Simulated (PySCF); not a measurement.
**TDDFT excited states: C2Cl2F6Ge**

Ge(CF3)2Cl2, C₂Cl₂F₆Ge.
SMILES: `F[C](F)(F)[Ge]([Cl])([Cl])[C](F)(F)F`

Method: TDDFT wB97X-D/def2-SVPD, vertical, gas phase, core orbitals frozen in the response (PySCF 2.14.0, density-fitted response routines). Geometry: PBE0-D3(BJ)/def2-SVP; no solvent, vibrations or thermal averaging. Relativistic effects, spin–orbit coupling among them, are left out although an element past zinc is present.

```csv
state,E (eV),E (hartree),f,"main configurations (H = HOMO, L = LUMO)"
S1,7.00,0.2571,0.045,H→L (89%)
S2,7.17,0.2633,0.031,"H-1→L (87%), H-2→L+1 (9%)"
S3,7.26,0.2667,0.0000,"H-3→L (78%), H→L+1 (17%)"
S4,7.47,0.2744,0.052,"H-2→L (79%), H-1→L+1 (10%)"
S5,7.85,0.2886,0.0001,"H→L+1 (78%), H-3→L (16%)"
S6,8.23,0.3026,0.0034,"H-1→L+1 (74%), H-2→L (13%)"
S7,8.34,0.3066,0.017,"H-3→L+1 (57%), H-4→L (22%), H→L+2 (13%)"
S8,8.74,0.3211,0.094,H-2→L+1 (75%)
S9,8.79,0.3229,0.114,"H→L+2 (77%), H-3→L+1 (12%)"
S10,8.85,0.3254,0.032,"H-4→L (70%), H-3→L+1 (21%)"
S11,9.14,0.3359,0.013,H-1→L+2 (78%)
S12,9.14,0.3360,0.031,"H-5→L (55%), H→L+4 (29%)"
S13,9.23,0.3393,0.0075,"H-3→L+2 (33%), H-4→L+1 (27%), H-2→L+2 (24%)"
S14,9.25,0.3400,0.019,"H-2→L+2 (37%), H-3→L+2 (22%), H→L+4 (12%)"
```

Triplets, Tamm–Dancoff:

```tsv
state	E (eV)	λ (nm)	main configurations (H = HOMO, L = LUMO)
T1	6.39	194.0	H→L (87%)
T2	6.57	188.8	H-1→L (90%)
T3	6.75	183.6	H-3→L (70%), H→L+1 (22%)
T4	6.85	181.1	H-2→L (78%), H-1→L+1 (11%)
```

The lowest singlet lies at 7.00 eV (177 nm, vacuum ultraviolet) and is of moderate strength; its leading configuration is HOMO→LUMO (89%). The most intense listed level is S9 at 8.79 eV (141 nm, f = 0.114), 1.79 eV above S1. S11/S12 lie within about 0.01 eV of each other. Löwdin shares by element: HOMO chlorine 41%, germanium 13%, carbon 10% or more (atoms not listed hold the other 36%); LUMO chlorine 53%, germanium 25%, carbon 7% or more (atoms not listed hold the other 15%). The oscillator strengths of these states sum to 0.459; summed over the whole spectrum of an exact calculation they would give the number of electrons, 132 (Thomas–Reiche–Kuhn). Weighted by f, the mean energy of these states is 8.38 eV. Of the 14 states listed, 10 reach f = 0.01 and 2 stay under 0.0005. Orbitals of the list HOMO-3 to LUMO+2 that lie within 0.01 eV of each other are written together with a slash and their weights summed (≥ marks a lower bound); for degenerate orbitals outside that list single weights are arbitrary. Only the lowest 15 singlets were computed, as vertical energies without vibronic structure. The highest level found (9.44 eV, f 0.0017 so far) is left out, since the window may have cut off a degenerate partner.

The TDDFT wB97X-D/def2-SVPD run behind this (11 atoms in its input) took 2.5 min of wall time on one thread of Arm Neoverse V2, with a peak memory of 1.5 GiB. The host was shared with other jobs, which can slow a run.
